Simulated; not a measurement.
Results at the PBE0-D4/def2-TZVP geometry: size of the dipole moment (PBE/def2-TZVPP) 0.32 D; size of the dipole moment (ωB97M-V/def2-TZVPP) 0.53 D; size of the dipole moment (B3LYP/def2-TZVPP) 0.53 D.

Each molecule was computed in one conformer, which needn't be the lowest.

Which molecule gave them?
A. `C=[CH][SnH2]`•
B. `[OH][Ga][O][SiH3]`•
C. `C[Si](Cl)C#N`•
D. `[CH2]C(F)F`•

B. The others give `[CH2]C(F)F`•: 2.06, 2.20, 2.21; `C=[CH][SnH2]`•: 0.75, 0.68, 0.75; `C[Si](Cl)C#N`•: 3.78, 3.82, 3.82.

B3LYP here is the variant with VWN-RPA as its local correlation; programs differ in this.

Wall-clock times of runs on species here: PBE0-D4/def2-TZVP vibrational analysis (3 runs), 28 s to 2.2 min each. They ran on 2 to 4 threads of AMD EPYC 7R13 or Arm Neoverse V1 (where recorded). Some shared hosts; development build.
